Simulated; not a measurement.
Values are calculated unless marked as measured or tabulated.
Species: U70+. Configuration: [Ar] 3d4 (the NIST ground configuration).

Level of theory: scalar-relativistic Kohn-Sham, PBE, spin-unpolarised, spherical densities, point nucleus (a radial shooting solver on a logarithmic mesh with Libxc functionals).

Energy parts (Ry):
total: -45182.4287
kinetic: 54860.7875
electron-nucleus: -104629.6094
Hartree: 5120.1593
exchange-correlation: -533.7661

Orbitals (lengths in bohr, moments of r in powers of bohr):
| orbital | occ. | eigenvalue (Ry) | <1/r> |
|---|---|---|---|
| 1s | 2 | -8935.660 | 123.1 |
| 2s | 2 | -1987.632 | 29.14 |
| 2p | 6 | -1717.653 | 24.28 |
| 3s | 2 | -755.6824 | 11.24 |
| 3p | 6 | -678.8128 | 9.882 |
| 3d | 4 | -621.1870 | 9.175 |

The highest occupied level is 3d at -8451.7 eV. Summed over all electrons, <r^2> = 0.2956 bohr^2, which gives a Langevin (diamagnetic) susceptibility term of -0.234 x 10^-6 cm^3/mol.

Run time: the run behind this took 0.08 s of wall time on one thread (processor not recorded).
